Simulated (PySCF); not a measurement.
SMILES [SiH2]([SiH2]C(O)=O)CC (GFN2-xTB optimised geometry):

```
17

C      1.670    -0.691     0.000
C      0.146    -0.691     0.000
Si    -0.594     1.069     0.000
Si     0.196     2.229     1.849
C     -0.882     3.792     2.040
O     -0.649     4.887     1.593
O     -2.018     3.526     2.703
H      2.059    -1.708    -0.013
H      2.053    -0.172    -0.876
H      2.056    -0.191     0.887
H     -0.209    -1.240    -0.874
H     -0.210    -1.242     0.872
H     -2.059     0.927    -0.018
H     -0.227     1.708    -1.275
H      0.064     1.530     3.135
H      1.576     2.720     1.756
H     -2.579     4.319     2.770
```

Computed with PySCF with CAM-B3LYP/def2-SVP.

Task: What are the frontier orbital energies and the dipole moment?

Result: HOMO-2 -10.21 eV, HOMO-1 -9.84 eV, HOMO -8.82 eV, LUMO 0.71 eV, LUMO+1 1.17 eV; dipole moment 2.11 D.

On the same geometry PBE/def2-SVP in PySCF 2.14.0 gives HOMO-2 -7.52 eV, HOMO-1 -7.21 eV, HOMO -5.90 eV, LUMO -1.43 eV, LUMO+1 -0.81 eV; dipole moment 1.98 D.

Meta-Löwdin charges at CAM-B3LYP/def2-SVP: C1 -0.28, C2 -0.38, Si3 0.41, Si4 0.35, C5 0.32, O6 -0.43, O7 -0.44, H8 0.10, H9 0.09, H10 0.09, H11 0.10, H12 0.10, H13 -0.09, H14 -0.09, H15 -0.08, H16 -0.08, H17 0.32.
